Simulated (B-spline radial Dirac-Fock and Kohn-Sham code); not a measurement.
## Elastic scattering of 93.8 keV positrons by the free mendelevium atom

Calculated with a radial atomic solver, using relativistic (Dirac) partial waves in the static field of the Dirac-Fock atom, without polarisation or absorption potentials.

| θ (°) | dσ/dΩ (a₀²/sr) | Sherman function |
| --- | --- | --- |
| 0 | 1000 | 0.000 |
| 0.5 | 506 | 0.000 |
| 1 | 208 | 0.000 |
| 2 | 52.4 | 0.000 |
| 4 | 7.13 | 0.000 |
| 8 | 0.780 | 0.001 |
| 12 | 0.201 | 0.001 |
| 16 | 0.0764 | 0.002 |
| 24 | 0.0181 | 0.003 |
| 32 | 0.00638 | 0.005 |
| 45 | 0.00186 | 0.008 |
| 60 | 0.000656 | 0.012 |
| 75 | 0.000300 | 0.014 |
| 90 | 0.000164 | 0.016 |
| 105 | 0.000103 | 0.016 |
| 120 | 7.20e-05 | 0.015 |
| 135 | 5.52e-05 | 0.013 |
| 150 | 4.60e-05 | 0.009 |
| 165 | 4.13e-05 | 0.005 |
| 180 | 3.99e-05 | 0.000 |

The total elastic cross section is 1.07 a₀², the first transport cross section 0.00543 a₀² and the second, weighted with (3/2) sin²θ, 0.0133 a₀². The mean deflection is ⟨1 − cos θ⟩ = 0.00508, and 0.048 % of the collisions scatter beyond 90°.

Phase shifts modulo π (rad) for κ = −1 to −5: -0.886, -0.038, 0.470, 0.822, 1.087.
